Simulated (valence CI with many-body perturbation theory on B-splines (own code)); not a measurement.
# Which ion has this spectrum?

A relativistic CI+MBPT calculation for an atom or ion with 71 electrons gives these levels (eV):

```
   J  Parity       E     g
 3/2    even   0.000  0.75
 5/2    even  26.018  1.06
 3/2    even  27.571  1.17
 9/2    even  29.176  1.03
 7/2    even  29.182  1.04
 1/2    even  29.193  1.80
 5/2    even  35.986  1.22
 7/2    even  54.660  1.14
 9/2    even  56.237  1.14
 3/2    even  57.346  1.11
 1/2    even  58.211  1.53
 5/2    even  58.365  1.33
11/2    even  59.019  1.09
 5/2    even  61.260  1.08
```

The energies are calculated, and their last digits are not significant.

Q: Which is it?
A. Lr32+
B. Mt38+
C. Bh36+
D. Sg35+

A: D. Sg35+, ground level (5d3/2^3) J=3/2.

Time and hardware: the run behind this took 79 s (wall time) on one thread of Arm Neoverse V1. The host was shared with other jobs.
